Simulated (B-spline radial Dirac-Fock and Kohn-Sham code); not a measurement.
Dipole and non-dipole photoemission parameters of Es 4d5/2

System: the free einsteinium atom, configuration [Rn] 5f11 7s2; threshold 959.2 eV (orbital energy of the model). These are calculated numbers from a B-spline atomic structure program; the model is Dirac-Hartree-Slater photoionisation with a Latter tail; cross sections with all multipoles, angular parameters from the dipole term and its interference with E2.

```tsv
hν (eV)	σ (kb)	β	γ	δ
1000	338	0.107	-0.051	-0.015
1160	330	-0.031	-0.096	0.192
1253.6	311	0.201	0.063	0.194
1486.9	?	?	?	?
2960	87.8	1.279	-0.066	0.011
3630	57.6	1.340	-0.043	0.020
4000	46.5	1.357	-0.002	0.026
4440	36.6	1.368	0.061	0.032
6000	17.5	1.365	0.335	0.056
7350	10.3	1.342	0.582	0.077
7430	10.0	1.340	0.597	0.078
8010	8.16	1.327	0.700	0.087
8150	7.77	1.324	0.724	0.089
8380	7.20	1.318	0.764	0.092
10900	3.39	1.256	1.158	0.131
11600	2.82	1.238	1.256	0.141
```

Q: Give the values at Al Kα (taken as 1486.9 eV).

A: σ = 264 kb, β = 0.608, γ = 0.244, δ = 0.106.
